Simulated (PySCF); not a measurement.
Constitutional and geometric isomers with formula C3H8Si. All species are isolated molecules in the gas phase. One relaxed conformer stands for each flexible species; it need not be the lowest. Strings in code marks are SMILES.

Method: PySCF with PBE-D3(BJ)/def2-TZVP // PBE0-D3(BJ)/def2-TZVP. All candidates: neutral, multiplicity 1. Delta-SCF ions had no search for a lower state. Excitations are Tamm–Dancoff values on a coarser integration grid. The basis has no diffuse functions, so Rydberg states are missing or too high.

```yaml
HOMO: -5.27 eV
vertical ionisation energy (Delta-SCF): 8.18 eV
S1 excitation (TDA): 5.20 eV
```

Q: Identify which member has these values.
A) `C=C[SiH2]C` (C–C–Si–C torsion 120°)
B) `C=[SiH]CC` (C–Si–C–C torsion 0°)
C) `C/C=C/[SiH3]`
D) `CCC=[SiH2]` (C–C–C–Si torsion 119°)

A: D, `CCC=[SiH2]` (C–C–C–Si torsion 119°). The others give `C=C[SiH2]C` (C–C–Si–C torsion 120°): -6.72 eV, 9.68 eV, 6.27 eV; `C=[SiH]CC` (C–Si–C–C torsion 0°): -5.24 eV, 8.30 eV, 5.37 eV; `C/C=C/[SiH3]`: -6.43 eV, 9.40 eV, 6.60 eV
